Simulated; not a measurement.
Reactions of C3H9AlO, SMILES `CO[CH](C)[AlH2]`.

Isolated molecules relaxed with PBE0-D4/def2-TZVP; ΔE leaves out vibrations. CCSD(T)/CBS is the MP2 limit (def2-TZVPP, def2-QZVPP) plus CCSD(T) − MP2 in def2-TZVPP, frozen cores. This one scheme is used for every species, atoms too. For atomizations the MP2-based limit and the directly extrapolated one differ by several kJ/mol either way, and by 10 to 25 for some Ge, Se and Sn compounds, so smaller differences from it don't rank the levels. Open shells (•) are unrestricted, without spin–orbit coupling. Spin–orbit coupling would lower the free atoms: a little for Al, C, O. One conformer a species, not always the lowest. Close contacts that the SMILES don't draw, and that count in the energies: F···Al 2.07 Å in `C[CH]([AlH2])[SiH2]F`; S···Al 2.57 Å in `C=[C]([AlH2])[SiH2]S`.

| reaction | CCSD(T)/CBS(def2) (kcal/mol) |
| --- | --- |
| `CO[CH](C)[AlH2]` → `C[CH2][Al]([CH3])[OH]` | ? |
| `CO[CH](C)[AlH2]` + H₂ → `C[CH2][AlH2]` + CH₃OH | -24.9 |
| `CO[CH](C)[AlH2]` + `F[SiH3]` → `C[CH]([AlH2])[SiH2]F` + CH₃OH | -28.8 |
| `CO[CH](C)[AlH2]` + `CO[SiH2]S` → `[AlH2][O][SiH2]S` + `COC(C)C` | -65.6 |
| `CO[CH](C)[AlH2]` → `CO[CH2][AlH2]` + `[CH2]` (triplet) | 103.5 |
| `CO[CH](C)[AlH2]` + `C=C(Cl)[SiH2]S` → `C=[C]([AlH2])[SiH2]S` + `COC(C)Cl` | ? |
| `CO[CH](C)[AlH2]` + `NCN` → `NC[NH][AlH2]` + `CCOC` | -32.6 |
| `CO[CH](C)[AlH2]` → Al• + 3 C• + 9 H• + O• | 1188.3 |
| `CO[CH](C)[AlH2]` → `C[CH](C)[AlH][OH]` | ? |
| `CO[CH](C)[AlH2]` → `C[CH]([AlH2])CO` | -12.9 |

Task: Fill in the missing values. (Estimate.)

Result: the program gave: `CO[CH](C)[AlH2]` → `C[CH2][Al]([CH3])[OH]`: -80.1 kcal/mol; `CO[CH](C)[AlH2]` + `C=C(Cl)[SiH2]S` → `C=[C]([AlH2])[SiH2]S` + `COC(C)Cl`: -21.6 kcal/mol; `CO[CH](C)[AlH2]` → `C[CH](C)[AlH][OH]`: -67.3 kcal/mol.

Largest T1 diagnostic: 0.018, for Al•.

Wall times of runs on species here (2 to 15 atoms): PBE0-D4/def2-TZVPP single point (20 runs), 0.05 to 4.4 s each on 2 to 4 threads; PBE0-D4/def2-TZVP vibrational analysis (19 runs), 0.15 s to 5.2 min each on 2 to 4 threads, plus one NVIDIA H100 GPU for one of the runs. They ran on various AMD EPYC, Arm Neoverse and Intel Xeon processors (where recorded). Some hosts and some GPUs were shared, so the times are rough. The program was a development build.
